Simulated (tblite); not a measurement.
Start geometry of `[CH2]c1ccc(OC)s1` [radical] from a force field or distance geometry (Å):
```
atom  x, y, z in Å
C1    -3.0685   -0.7984    0.3070
C2    -1.7437   -0.1977    0.1055
C3    -1.4422    1.0915   -0.1749
C4    -0.1589    1.4546   -0.3253
C5     0.7947    0.5131   -0.1546
O6     2.1494    0.6284   -0.2551
C7     2.8943   -0.5727   -0.0323
S8     0.0190   -0.8094    0.1666
H9    -3.2226   -1.6940   -0.3449
H10   -3.2375   -1.1812    1.3466
H11   -2.2820    1.8334   -0.2993
H12    0.1190    2.5063   -0.5576
H13    3.1501   -1.0633   -0.9709
H14    3.7820   -0.4132    0.6192
H15    2.2424   -1.2892    0.5480
```

**Question.** What comes out of this run: GFN2-xTB geometry optimisation, gas phase in tblite 0.8.0?

**Answer.** 
```
atom  x, y, z in Å
C1    -2.8012   -0.9752    0.1920
C2    -1.6520   -0.2648    0.0888
C3    -1.4704    1.1297   -0.0304
C4    -0.1455    1.5240   -0.1154
C5     0.7445    0.4700   -0.0677
O6     2.0790    0.5975   -0.1324
C7     2.8388   -0.5862   -0.0735
S8    -0.0669   -1.0627    0.0877
H9    -2.7982   -2.0454    0.2786
H10   -3.7503   -0.4717    0.1911
H11   -2.3058    1.8046   -0.0502
H12    0.1870    2.5414   -0.2120
H13    2.5914   -1.2526   -0.9062
H14    3.8811   -0.2823   -0.1397
H15    2.6644   -1.1184    0.8673
```

The energy falls by 2.779 eV over 101 L-BFGS steps, the largest force on an atom goes from 8.82 to 0.008 eV/Å, and the atoms move by 0.549 Å rms after alignment. The bond that changes most is C5–S8 (ends: carbon bonded to C, O and S; sulfur bonded to 2 C), which lengthens by 0.175 Å. Bonds longer at the end by more than 0.005 Å: 5 of 15; shorter: 10. Among the angles that change most is C1–C2–S8, from 135.5° to 121.5°. Among the dihedrals that turn most is H10–C1–C2–S8, from 63° to 180°. Rotational constants go from 4766, 1209, 976.6 to 4161, 1309, 1002 MHz. The orientation of the end geometry is arbitrary; only internal coordinates are fixed.

Time: 0.67 s of wall time. Hardware: one thread of an Arm Neoverse V1, shared host with 32 logical CPUs at a one-minute load of 11.

Its GFN2-xTB frequencies are all real (lowest 77 cm⁻¹). 3 starts were optimised and ended at 0.00, 1.84 and 1.85 kcal/mol (GFN2-xTB); the lowest of these is shown.

One conformer stands for the species.

These are computed values.
